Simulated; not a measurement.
All-electron atom: Md XX in [Hg] 5f2.

Calculated with a radial shooting solver on a logarithmic mesh with Libxc functionals: non-relativistic Kohn-Sham, PBE, spin-polarised, spherical densities, point nucleus; open shells are filled with parallel spins first (spin-orbit coupling, left out, can overturn this in heavy ions); relativity is left out, which matters for an element this heavy.

Energy parts (eV):
total: -868530.92
kinetic: 868393.27
electron-nucleus: -2025885.74
Hartree: 302303.24
exchange-correlation: -13341.70

Orbitals (lengths in bohr, moments of r in powers of bohr):
orbital,occ.,eigenvalue (eV),<1/r>
1s up,1,-122371.7,100.4
1s down,1,-122371.7,100.4
2s up,1,-21979.29,23.91
2s down,1,-21979.23,23.91
2p up,3,-21345.08,23.96
2p down,3,-21345.05,23.96
3s up,1,-6023.987,9.500
3s down,1,-6023.289,9.500
3p up,3,-5707.678,9.470
3p down,3,-5707.034,9.470
3d up,5,-5116.598,9.431
3d down,5,-5116.120,9.432
4s up,1,-1896.719,4.394
4s down,1,-1896.452,4.395
4p up,3,-1745.716,4.325
4p down,3,-1745.432,4.325
4d up,5,-1463.023,4.190
4d down,5,-1462.686,4.191
4f up,7,-1068.470,3.992
4f down,7,-1067.939,3.992
5s up,1,-722.7399,2.165
5s down,1,-720.6418,2.167
5p up,3,-658.6662,2.091
5p down,3,-656.5351,2.093
5d up,5,-542.9840,1.938
5d down,5,-540.8073,1.940
5f up,2,-396.3079,1.680
5f down,0,-394.1326,1.680
6s up,1,-361.7547,1.177
6s down,1,-360.4224,1.173
6p up,0,-334.6548,1.129
6p down,0,-333.4370,1.125
7s up,0,-220.7490,0.7485
7s down,0,-220.2445,0.7470

The highest occupied level is 6s down at -360.42 eV. The configuration is held as typed, so some empty levels lie below it. The electron density at the nucleus is 7.464e+05 e/bohr^3. Virial ratio -V/T = 2.00016. The density falls to 0.001 e/bohr^3 at r = 2.12 bohr. Summed over all electrons, <r^2> = 17.04 bohr^2, which gives a Langevin (diamagnetic) susceptibility term of -13.5 x 10^-6 cm^3/mol. For comparison, the ionisation energy in NIST's Atomic Spectra Database is 412 eV (theoretical). In exact Kohn-Sham theory the highest level is minus the ionisation energy, but local and semilocal functionals leave it too shallow, through self-interaction and a potential that decays too fast; potentials with the right tail come closer.

Time and hardware: the calculation behind this needed 0.29 s of wall time on one thread (processor not recorded).
